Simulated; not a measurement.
Species: Ts I. Configuration: [Rn] 5f14 6d10 7s2 7p5 (a chosen configuration; the ground configuration is not known).

All-electron calculation, scalar-relativistic Kohn-Sham, PBE, spin-polarised, spherical densities, finite nucleus; open shells are filled with parallel spins first (spin-orbit coupling, left out, can overturn this in heavy ions); Fermi nuclear charge, rms radius 6.13 fm (estimated from 0.836 A^(1/3) + 0.57 fm). Program: a radial shooting solver on a logarithmic mesh with Libxc functionals.

Energy parts (hartree):
total: -52888.6588
kinetic: 73095.8005
electron-nucleus: -143706.9646
Hartree: 18465.9922
exchange-correlation: -743.4870

Orbitals (lengths in bohr, moments of r in powers of bohr; <r^-3> diverges for s and p1/2):
orbital,occ.,eigenvalue (hartree),<r^-3>
1s up,1,-7984.772,-
1s down,1,-7984.771,-
2s up,1,-1663.792,-
2s down,1,-1663.792,-
2p up,3,-1206.181,144500
2p down,3,-1206.181,144500
3s up,1,-451.2060,-
3s down,1,-451.2057,-
3p up,3,-329.9228,38800
3p down,3,-329.9226,38800
3d up,5,-263.1973,3164
3d down,5,-263.1971,3164
4s up,1,-132.2382,-
4s down,1,-132.2378,-
4p up,3,-93.08509,11490
4p down,3,-93.08477,11490
4d up,5,-67.75842,888.9
4d down,5,-67.75810,888.9
4f up,7,-45.15360,208.5
4f down,7,-45.15329,208.5
5s up,1,-36.19910,-
5s down,1,-36.19851,-
5p up,3,-23.01562,3398
5p down,3,-23.01508,3398
5d up,5,-13.62195,236.2
5d down,5,-13.62128,236.2
6s up,1,-7.57309,-
6s down,1,-7.57158,-
5f up,7,-5.15154,43.09
5f down,7,-5.15064,43.10
6p up,3,-3.78855,769.7
6p down,3,-3.78724,769.7
6d up,5,-1.14766,37.19
6d down,5,-1.14348,37.38
7s up,1,-0.90908,-
7s down,1,-0.89569,-
7p up,3,-0.23552,78.68
7p down,2,-0.21566,78.38

The highest occupied level is 7p down at -5.868 eV. Spin moment in Bohr magnetons: 1. Summed over all electrons, <r^2> = 97.51 bohr^2, which gives a Langevin (diamagnetic) susceptibility term of -77.2 x 10^-6 cm^3/mol.

Cost: the run behind this took 0.48 s on one thread (processor not recorded).
